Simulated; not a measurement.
These are the eigenvalues of the occupied orbitals of an atom or ion with whole-number occupations (eV). All-electron calculation, Dirac Kohn-Sham, revPBE, spin-unpolarised, spherical densities, finite nucleus; Fermi nuclear charge, rms radius of each element as measured or else 0.836 A^(1/3) + 0.57 fm. Program: a radial shooting solver on a logarithmic mesh with Libxc functionals.

1s1/2: -173485.2
2s1/2: -34631.91
2p1/2: -33681.42
2p3/2: -24849.85
3s1/2: -9182.275
3p1/2: -8723.114
3p3/2: -6605.983
3d3/2: -5886.175
3d5/2: -5507.909
4s1/2: -2567.619
4p1/2: -2346.020
4p3/2: -1751.977
4d3/2: -1405.895
4d5/2: -1306.280
4f5/2: -851.0635
4f7/2: -822.2247
5s1/2: -642.1982
5p1/2: -545.5348
5p3/2: -381.0609
5d3/2: -240.0698
5d5/2: -216.3281
6s1/2: -112.7642
6p1/2: -80.2763
5f5/2: -53.8366
6p3/2: -49.8108
5f7/2: -49.3502
7s1/2: -15.3526
6d3/2: -14.9082
6d5/2: -12.8189

Which element is it, and in what charge state? The configuration may be excited. Open shells, if any, fill j = l - 1/2 first.

Answer. Z = 108, hassium, charge +1: Hs+ in [Rn] 5f14 6d5 7s2. The list shows which subshells hold electrons but not how many an open one holds; the 1s level, -6375.5 hartree, gives Z - s = 112.9 by -(Z - s)^2/2, which with screening and relativity narrows Z to a few neighbours, and the depths of the outer levels then fix element, charge and occupations together.

Run time: the calculation behind this took 0.29 s of wall time on one thread (processor not recorded).
